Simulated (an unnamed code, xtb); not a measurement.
**GeH3SSi2+: which of two structures lies lower**

Structure X: a singlet given by its coordinates. Structure Y: a singlet given by its coordinates. Both are isolated ions in the gas phase, relaxed with B3LYP-D3(BJ)/def2-SVP.

X (Å):

```csv
atom,x (Å),y (Å),z (Å)
Ge,-0.0513,1.5349,0.7047
S,-0.5890,-0.6774,0.9740
Si,-1.7854,1.5502,-1.2700
Si,-1.1351,-0.6199,-1.0666
H,-1.7218,2.2766,-2.5595
H,-3.0042,1.7625,-0.4453
H,-0.3225,-1.4895,-1.9622
```

Close contacts (Å): Ge1–S2 2.29, Ge1–Si3 2.63, S2–Si4 2.11, Si3–Si4 2.27, Si3–H5 1.48, Si3–H6 1.49, Si4–H7 1.49.

Y (Å):

```yaml
atoms:
  - { symbol: Ge, position_ang: [-3.3444, -1.0501, 1.3896] }
  - { symbol: S, position_ang: [-3.1477, 1.1493, 0.6567] }
  - { symbol: Si, position_ang: [-0.2162, 0.9685, -1.6997] }
  - { symbol: Si, position_ang: [-1.7115, -0.1386, -0.1862] }
  - { symbol: H, position_ang: [0.7185, -0.0651, -2.1998] }
  - { symbol: H, position_ang: [0.4146, 2.0020, -0.8409] }
  - { symbol: H, position_ang: [-1.1355, 1.5142, -2.7296] }
```

Close contacts (Å): Ge1–S2 2.33, Ge1–Si4 2.45, S2–Si4 2.11, Si3–Si4 2.40, Si3–H5 1.48, Si3–H6 1.48, Si3–H7 1.48.

Runs give these differences E(Y) − E(X): GFN2-xTB −5.27 kcal/mol; HF/STO-3G −2.90 kcal/mol (at GFN2-xTB geometries); r2SCAN-D4/def2-SVP −8.69 kcal/mol (at GFN2-xTB geometries).

Q: Estimate E(Y) − E(X) at the level CCSD(T)/def2-SVP + ΔMP2/def2-TZVPP.

A: Too close to call at this level: CCSD(T)/def2-SVP + ΔMP2/def2-TZVPP gives E(Y) − E(X) = +0.53 kcal/mol.

The same difference at several levels:

```tsv
level	geometry	E(Y) − E(X) (kcal/mol)	departure from the last row (kcal/mol)	job, with rough time for the two
GFN2-xTB	GFN2-xTB	−5.27	−5.80	optimisation
HF/STO-3G	GFN2-xTB	−2.90	−3.43	single point, 0.5 s
r2SCAN-D4/def2-SVP	GFN2-xTB	−8.69	−9.23	single point, 2.4 s
B3LYP-D3(BJ)/def2-SVP	B3LYP-D3(BJ)/def2-SVP	+0.65	+0.12	optimisation, 56 s
HF/def2-SVP	B3LYP-D3(BJ)/def2-SVP	−4.47	−5.00	part of the CCSD(T) run
MP2/def2-SVP	B3LYP-D3(BJ)/def2-SVP	−0.65	−1.18	part of the CCSD(T) run
CCSD(T)/def2-SVP	B3LYP-D3(BJ)/def2-SVP	−1.35	−1.88	single point
CCSD(T)/def2-SVP + ΔMP2/def2-TZVPP	B3LYP-D3(BJ)/def2-SVP	+0.53		single point, 21 s
```

The largest departure from CCSD(T)/def2-SVP + ΔMP2/def2-TZVPP is that of r2SCAN-D4/def2-SVP, 9.23 kcal/mol. The last row adds to CCSD(T) the change of the MP2 difference between the two basis sets, here +1.88 kcal/mol.

With harmonic frequencies from B3LYP-D3(BJ)/def2-SVP (ideal gas, rigid rotor, one conformer each, 298.15 K, 1 atm): on the last row, ΔE + ΔZPE = +0.73 kcal/mol. A mode under 50 cm⁻¹ makes harmonic enthalpies and free energies unreliable, so none is given.

The T1 diagnostic of structure X is large, so the coupled-cluster value is less sure. The correlated steps freeze 24 core orbitals; the filled d shell of Ge is correlated, in a basis made for valence electrons. Codes used: unnamed code, xtb 6.7.1; the last row on 2 threads of Intel(R) Xeon(R) 6975P-C (Granite Rapids) on a shared host.
